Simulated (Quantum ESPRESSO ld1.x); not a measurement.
Results of a calculation; reference values are marked as such.
Problem. Species: At3+. Configuration: [Hg] 6p2 (the NIST ground configuration). Code: ld1.x of Quantum ESPRESSO 7.5. Model: scalar-relativistic Kohn-Sham, LDA (Slater exchange, Perdew-Wang correlation), spin-polarised, spherical densities, point nucleus; open shells are filled with parallel spins first. Some entries of the table are withheld. Estimate them.

orbital  occ.  eigenvalue (hartree)  <r^2> (bohr^2)  r(max) (bohr)
1s up       1              -3524.32       0.0003251         0.0093
1s down     1              -3524.32       0.0003251         0.0093
2s up       1              -639.888        0.004911          0.054
2s down     1              -639.887        0.004911          0.054
2p up       3              -544.425        0.004238          0.045
2p down     3              -544.423        0.004238          0.045
3s up       1              -156.960         0.03153          0.153
3s down     1              -156.959         0.03153          0.153
3p up       3              -129.890         0.03297          0.155
3p down     3              -129.889         0.03297          0.155
3d up       5              -103.549         0.02733          0.126
3d down     5              -103.547         0.02733          0.126
4s up       1              -37.7951          0.1490          0.344
4s down     1              -37.7932          0.1490          0.344
4p up       3              -28.9308          0.1716          0.364
4p down     3              -28.9287          0.1716          0.364
4d up       5              -19.0733          0.1906          0.370
4d down     5              -19.0710          0.1906          0.370
4f up       7              -8.28101          0.2071          0.328
4f down     7              -8.27852          0.2071          0.328
5s up       1              -7.97832          0.6942          0.736
5s down     1              -7.97307          0.6939          0.736
5p up       3              -5.41048          0.8996          0.817
5p down     3              -5.40435          0.8979          0.817
5d up       5              -2.56883           1.429          0.966
5d down     5              -2.55587           1.413          0.966
6s up       1              -1.77366           3.811            (1)
6s down     1              -1.72533           3.772            (2)
6p up       2              -1.22350             (3)           2.02
6p down     0              -1.16823             (4)           2.02

Solution. 
(1) 6s up r(max) (bohr): 1.68
(2) 6s down r(max) (bohr): 1.66
(3) 6p up <r^2> (bohr^2): 5.632
(4) 6p down <r^2> (bohr^2): 5.677

Run time: the calculation behind this took 0.92 s of wall time on one thread (processor not recorded).
